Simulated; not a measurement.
Md XVIII, 84 electrons, occupied as [Hg] 5f4 (the NIST ground configuration).

All-electron calculation, scalar-relativistic Kohn-Sham, LDA (Slater exchange, VWN5 correlation), spin-polarised, spherical densities, finite nucleus; open shells are filled with parallel spins first (spin-orbit coupling, left out, can overturn this in heavy ions); Fermi nuclear charge, rms radius 5.89 fm (estimated from 0.836 A^(1/3) + 0.57 fm). Program: a radial shooting solver on a logarithmic mesh with Libxc functionals.

Energy parts (Ry):
total: -71003.9068
kinetic: 87250.7706
electron-nucleus: -181019.1942
Hartree: 23823.4319
exchange-correlation: -1058.9152

Orbitals (lengths in bohr, moments of r in powers of bohr; r(max) is where P^2 peaks):
| orbital | occ. | eigenvalue (Ry) | <1/r> | r(max) |
|---|---|---|---|---|
| 1s up | 1 | -10764.97 | 146.6 | 0.006783 |
| 1s down | 1 | -10764.98 | 146.6 | 0.006783 |
| 2s up | 1 | -2110.211 | 34.63 | 0.04157 |
| 2s down | 1 | -2110.207 | 34.63 | 0.04157 |
| 2p up | 3 | -1694.366 | 27.26 | 0.03661 |
| 2p down | 3 | -1694.362 | 27.26 | 0.03661 |
| 3s up | 1 | -567.7877 | 12.63 | 0.1185 |
| 3s down | 1 | -567.7181 | 12.63 | 0.1185 |
| 3p up | 3 | -454.7484 | 10.60 | 0.1237 |
| 3p down | 3 | -454.6752 | 10.60 | 0.1237 |
| 3d up | 5 | -370.3297 | 9.712 | 0.1016 |
| 3d down | 5 | -370.2695 | 9.713 | 0.1016 |
| 4s up | 1 | -171.1241 | 5.548 | 0.2626 |
| 4s down | 1 | -171.0741 | 5.547 | 0.2626 |
| 4p up | 3 | -134.2795 | 4.745 | 0.2854 |
| 4p down | 3 | -134.2322 | 4.745 | 0.2854 |
| 4d up | 5 | -102.1147 | 4.280 | 0.2876 |
| 4d down | 5 | -102.0620 | 4.281 | 0.2877 |
| 4f up | 7 | -69.85097 | 3.946 | 0.2449 |
| 4f down | 7 | -69.77851 | 3.946 | 0.2450 |
| 5s up | 1 | -58.98188 | 2.606 | 0.5307 |
| 5s down | 1 | -58.77287 | 2.612 | 0.5301 |
| 5p up | 3 | -46.81450 | 2.230 | 0.5930 |
| 5p down | 3 | -46.56624 | 2.234 | 0.5922 |
| 5d up | 5 | -35.30241 | 1.927 | 0.6530 |
| 5d down | 5 | -35.03194 | 1.930 | 0.6520 |
| 5f up | 4 | -24.14454 | 1.588 | 0.7334 |
| 5f down | 0 | -23.86867 | 1.588 | 0.7323 |
| 6s up | 1 | -26.61031 | 1.318 | 1.022 |
| 6s down | 1 | -26.37571 | 1.313 | 1.023 |

The highest occupied level is 5f up at -328.50 eV. The spin density at the nucleus is -48.98 e/bohr^3 (1s 0.29, 2s -7.59, 3s -30.16, 4s 19.57, 5s -90.30, 6s 59.21). Spin moment in Bohr magnetons: 4. For comparison, the ionisation energy in NIST's Atomic Spectra Database is 360 eV (theoretical). In exact Kohn-Sham theory the highest level is minus the ionisation energy, but local and semilocal functionals leave it too shallow, through self-interaction and a potential that decays too fast; potentials with the right tail come closer. Summed over all electrons, <r^2> = 17.71 bohr^2, which gives a Langevin (diamagnetic) susceptibility term of -14 x 10^-6 cm^3/mol. The electron density at the nucleus is 1.489e+07 e/bohr^3 (large components only). The density falls to 0.001 e/bohr^3 at r = 2.04 bohr.

Timing: the run behind this took 0.31 s of wall time on one thread (processor not recorded).
